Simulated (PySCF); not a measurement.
C4H7NSi.
SMILES with atom numbers: `[CH2:1]=[N:2][SiH2:3][C:4]#[C:5][CH3:6]` (hydrogens: H7, H8 on C1; H9, H10 on Si3; H11, H12, H13 on C6)

Computed by this run: PySCF 2.14.0, PBE0-D3(BJ)/def2-SVP geometry optimisation, gas phase; density fitting, grid level 1; the optimiser is geomeTRIC in internal coordinates, started from a GFN2-xTB structure with every atom displaced at random (about 0.01 Å).

Step 1: E = -13611.1288 eV
```
atom  x, y, z in Å  |  force x, y, z in eV/Å
C1     -2.4693   -0.5273   -0.8244    0.246   0.030  -0.039
N2     -2.5399    0.3685    0.0579   -0.181   0.045   0.055
Si3    -1.2694    1.1071    1.0043    0.295  -0.284  -0.246
C4      0.3937    0.4225    0.5833    0.051   0.028   0.059
C5      1.4817   -0.0589    0.2990   -0.392   0.196   0.108
C6      2.7859   -0.6034   -0.0139    0.058   0.004  -0.032
H7     -1.5225   -1.0118   -1.1667   -0.111   0.084   0.106
H8     -3.3866   -0.8763   -1.3306   -0.055  -0.065  -0.040
H9     -1.3069    2.5682    0.7224    0.012   0.002   0.033
H10    -1.5779    0.8394    2.4355    0.011   0.033   0.010
H11     3.2752   -0.9831    0.8964    0.031  -0.018  -0.016
H12     3.4342    0.1708   -0.4550    0.012  -0.039   0.006
H13     2.7068   -1.4331   -0.7330    0.023  -0.015  -0.003
```

Step 2: E = -13611.1366 eV
```
atom  x, y, z in Å  |  force x, y, z in eV/Å
C1     -2.4518   -0.5201   -0.8240    0.336  -0.087   0.061
N2     -2.5508    0.3744    0.0560   -0.335   0.122   0.052
Si3    -1.2725    1.1029    0.9991    0.058  -0.047  -0.052
C4      0.3814    0.4290    0.5885    0.051  -0.014   0.014
C5      1.4659   -0.0523    0.3022   -0.005   0.012  -0.003
C6      2.7680   -0.6062   -0.0211   -0.012   0.012   0.003
H7     -1.4774   -0.9747   -1.1102   -0.080  -0.068  -0.113
H8     -3.3439   -0.9097   -1.3505    0.001   0.046   0.011
H9     -1.3032    2.5658    0.7268   -0.001   0.015   0.017
H10    -1.5783    0.8407    2.4320   -0.004   0.017   0.013
H11     3.2641   -0.9943    0.8821   -0.001  -0.006  -0.002
H12     3.4223    0.1609   -0.4639   -0.001  -0.003  -0.003
H13     2.6809   -1.4339   -0.7420   -0.007   0.000   0.002
```

Step 3: E = -13611.1401 eV
```
atom  x, y, z in Å  |  force x, y, z in eV/Å
C1     -2.4230   -0.5204   -0.8171   -0.194  -0.123  -0.108
N2     -2.5581    0.3750    0.0584   -0.040   0.022   0.004
Si3    -1.2752    1.1017    0.9983   -0.048   0.128   0.120
C4      0.3752    0.4366    0.5975    0.021  -0.022  -0.006
C5      1.4571   -0.0444    0.3088    0.242  -0.109  -0.078
C6      2.7554   -0.6065   -0.0244   -0.046   0.010   0.024
H7     -1.4604   -0.9833   -1.1172    0.109   0.034   0.034
H8     -3.3124   -0.9105   -1.3502    0.026   0.009  -0.002
H9     -1.3040    2.5660    0.7315   -0.010   0.016  -0.001
H10    -1.5800    0.8485    2.4336   -0.011   0.003   0.010
H11     3.2583   -1.0002    0.8728   -0.020   0.004   0.007
H12     3.4136    0.1538   -0.4721   -0.009   0.021  -0.009
H13     2.6582   -1.4339   -0.7447   -0.020   0.009   0.004
```

**Question.** Estimate the geometry and energy of step 4. (The exact step hangs on the optimiser's Hessian estimate; all steps are aligned on step 3, rigid shifts and turns removed.)

**Answer.** E = -13611.1429 eV, largest force 0.066 eV/Å
```
atom  x, y, z in Å  |  force x, y, z in eV/Å
C1     -2.4201   -0.5238   -0.8144   -0.001   0.006  -0.066
N2     -2.5620    0.3729    0.0604   -0.061  -0.010  -0.001
Si3    -1.2798    1.1055    1.0022    0.036   0.031   0.042
C4      0.3769    0.4353    0.5978   -0.036   0.006   0.011
C5      1.4587   -0.0475    0.3068    0.048  -0.021  -0.024
C6      2.7539   -0.6100   -0.0278   -0.001   0.000   0.007
H7     -1.4439   -0.9669   -1.1066    0.019  -0.012   0.015
H8     -3.2996   -0.9177   -1.3593    0.004  -0.004   0.023
H9     -1.3118    2.5700    0.7328    0.000  -0.003  -0.002
H10    -1.5863    0.8545    2.4381    0.002   0.002  -0.003
H11     3.2564   -1.0027    0.8700   -0.004   0.000   0.001
H12     3.4104    0.1507   -0.4781   -0.002   0.003  -0.004
H13     2.6521   -1.4377   -0.7468   -0.003   0.001  -0.001
```

The energy changes by -0.0028 eV. The first-order estimate −F·Δx gives -0.0051 eV and the mean of the old and new forces, exact on a quadratic surface, -0.0028 eV. The step makes an angle of 72° with the force vector and moves no atom by more than 0.026 Å.

What follows is the cost of the whole optimisation. On an Arm Neoverse V2 with one thread, on a shared host, this took 39 s of wall time and 0.51 GiB of memory at its peak.
